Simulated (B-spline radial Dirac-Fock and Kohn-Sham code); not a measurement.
## Two-hole binding energies of Bh⁹⁵⁺

System: Bh⁹⁵⁺, 1s2 2s2 2p6 3s2 (predicted ground configuration).

These are calculated numbers from a radial finite-basis atomic code; the model is Dirac-Fock (average of configuration) total-energy differences with a finite nucleus, the Breit interaction including its frequency dependence, and self-energy and vacuum-polarisation corrections. U is the two-hole binding energy less the two single-hole energies, the effective repulsion of the holes after relaxation. Each two-hole energy is an average over J within one jj subconfiguration.

```tsv
holes	E(a) (eV)	E(b) (eV)	E(ab) (eV)	U (eV)
1s⁻²	179756.7	179756.7	362469.5	2956.1
1s⁻¹ 2p1/2⁻¹	179756.7	43142.3	223963.6	1064.6
1s⁻¹ 2p3/2⁻¹	179756.7	34635.4	215099.1	707.0
2s⁻²	44050.6	44050.6	88679.1	578.0
2s⁻¹ 2p1/2⁻¹	44050.6	43142.3	?	?
2p1/2⁻²	43142.3	43142.3	87040.5	755.9
2s⁻¹ 2p3/2⁻¹	44050.6	34635.4	79177.4	491.5
2p1/2⁻¹ 2p3/2⁻¹	43142.3	34635.4	78354.2	576.4
2p3/2⁻²	34635.4	34635.4	69793.5	522.6
2p1/2⁻¹ 3s⁻¹	43142.3	17751.3	61196.6	303.0
2p3/2⁻¹ 3s⁻¹	34635.4	17751.3	52671.7	284.9
```

**Question.** Give the missing two-hole energy and U.

**Answer.** E(ab) = 87768.2 eV and U = 575.3 eV.
